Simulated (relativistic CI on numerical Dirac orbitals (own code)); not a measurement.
## Radial parameters of Ac15+

These numbers are calculated, not measured: Dirac-Coulomb-Breit CI, orbitals from a KLI potential per configuration, model QED, unscaled Slater integrals (own radial code, finite nucleus).

Slater integrals F^k, G^k are unscaled and averaged over j, outside the closed core [Kr] 4d10 4f14; ζ comes from projecting the Hamiltonian with its Breit term on Σ l·s of the shell.

- 5s2 5p6 5d6: F^2(5d,5d) = 119800, F^4(5d,5d) = 82348, ζ(5d) = 23289 cm⁻¹; <r>(5d) = 0.8808, <r^2>(5d) = 0.8717 (bohr units).
- 5s2 5p6 5d5 5f: F^2(5d,5d) = 119990, F^4(5d,5d) = 82476, ζ(5d) = 23527, F^2(5d,5f) = 103220, F^4(5d,5f) = 69141, G^1(5d,5f) = 126060, G^3(5d,5f) = 79754, G^5(5d,5f) = 57722, ζ(5f) = 2532.3 cm⁻¹; <r>(5d) = 0.8789, <r^2>(5d) = 0.8681, <r>(5f) = 1.064, <r^2>(5f) = 1.283 (bohr units).
- 5s2 5p5 5d7: ζ(5p) = 246030, F^2(5d,5d) = 119950, F^4(5d,5d) = 82454, F^2(5p,5d) = 125130, G^1(5p,5d) = 154710, G^3(5p,5d) = 98402, ζ(5d) = 23496 cm⁻¹; <r>(5p) = 0.7713, <r^2>(5p) = 0.666, <r>(5d) = 0.8794, <r^2>(5d) = 0.8689 (bohr units).

(1) Give the Racah parameters of the d shell in 5s2 5p6 5d6.

In this model ζ of a weakly bound d, f or g electron outside closed shells comes out too small, for d by up to a factor of two or three and at times with the wrong sign; that of an outer p electron is too small as well.

Averages of the first 10 configurations, taken without configuration mixing, which lowers the lowest level and can move excited configurations by several eV; other configurations of the list can lie among them:

```csv
Configuration,Parity,States,Average energy above the lowest level (eV)
5s2 5p6 5d6,even,210,14.5
5s2 5p6 5d5 5f,odd,3528,119.2
5s2 5p5 5d7,odd,720,127.1
5s2 5p6 5d5 6s,even,504,91.9
5s2 5p4 5d8,even,675,241.5
5s2 5p6 5d5 6p,odd,1512,124.5
5s2 5p6 5d5 5g,even,4536,199.1
5s2 5p6 5d4 6s2,even,210,172.5
5s 5p6 5d7,even,240,220.0
5s2 5p6 5d4 5f 6s,odd,5880,198.2
```

## Answers

(1) B = F²/49 − 5F⁴/441 = 1511 cm⁻¹ and C = 35F⁴/441 = 6536 cm⁻¹.

Timing: the calculation behind this took 4.1 s (wall time) on one thread (processor not recorded).
